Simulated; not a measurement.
One start relaxed at several levels (unnamed code in def2-TZVP with def2 ECPs; the program runs unrestricted): ZrBr3, multiplicity 2.

```xyz
4

Zr    -0.3349     0.3193     0.6932
Br    -1.6827    -1.4745    -0.4431
Br     0.1143     1.8927    -1.2328
Br     1.9033    -0.7375     0.9827
```
Charge 0, spin multiplicity 2.

Bonds are judged by distance (1.2 times the sum of covalent radii, 1.32 for bridging hydrogen, 1.5 where pieces are held stiffly; atoms across a flat four-ring of two O, N, S or halogen bridges, and doubly bridged s-block atoms, are not joined).

The multiplicity alone is fixed; the levels may sit in different spatial states.

```json
[
 {"level": "PBE", "first stationary point": "minimum", "lowering from it (kcal/mol)": "0.0", "final structure": "same bonds, trigonal planar", "point group": "D3h", "Br–Zr bonds (Å)": "2.488", "lowest mode (cm⁻¹)": "42", "rough cost (core-s, shared machine)": "400"},
 {"level": "r2SCAN", "first stationary point": "minimum", "lowering from it (kcal/mol)": "0.0", "final structure": "same bonds, trigonal planar", "point group": "D3h", "Br–Zr bonds (Å)": "2.484", "lowest mode (cm⁻¹)": "45", "rough cost (core-s, shared machine)": "900"},
 {"level": "B3LYP (VWN5)", "first stationary point": "minimum", "lowering from it (kcal/mol)": "0.0", "final structure": "same bonds, trigonal planar", "point group": "D3h", "Br–Zr bonds (Å)": "2.500", "lowest mode (cm⁻¹)": "49", "rough cost (core-s, shared machine)": "900"},
 {"level": "PBE0", "first stationary point": "minimum", "lowering from it (kcal/mol)": "0.0", "final structure": "same bonds, trigonal planar", "point group": "D3h", "Br–Zr bonds (Å)": "2.479", "lowest mode (cm⁻¹)": "46", "rough cost (core-s, shared machine)": "1000"}
]
```

No other multiplicity that converged ends lower. At the end point <S²> = 0.75. Spin–orbit coupling is left out, which matters for heavy atoms.
